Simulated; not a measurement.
Spin polarisation of the 5f11 shell in Es. Start: [Rn] 5f(up 5.5, down 5.5) 7s2; electrons of 5f are moved from spin down to spin up, other shells keep equal spins. All-electron calculation, scalar-relativistic Kohn-Sham, PBE, spin-polarised, spherical densities, finite nucleus; Fermi nuclear charge, rms radius of each element as measured or else 0.836 A^(1/3) + 0.57 fm. Program: a radial shooting solver on a logarithmic mesh with Libxc functionals.

moment (Bohr magnetons)  E - E(0) (eV)  e(5f up) (eV)  e(5f down) (eV)  7s down minus up (eV)
0                                0.000         -4.562           -4.562                  0.000
0.75                            -0.079         -4.768           -4.346                  0.033
1.5                             -0.316         -4.965           -4.121                  0.066
2.25                            -0.712         -5.153           -3.887                  0.099
3                               -1.266         -5.331           -3.643                  0.132

At moment 3 the spin-polarisation energy is -1.266 eV and the 5f exchange splitting 1.688 eV, that is 0.563 eV per Bohr magneton; E = -I m^2/4 would give I = 0.563 eV.

Run times: 5 timed runs behind this took 0.36 s of wall time each, on one thread (processor not recorded).
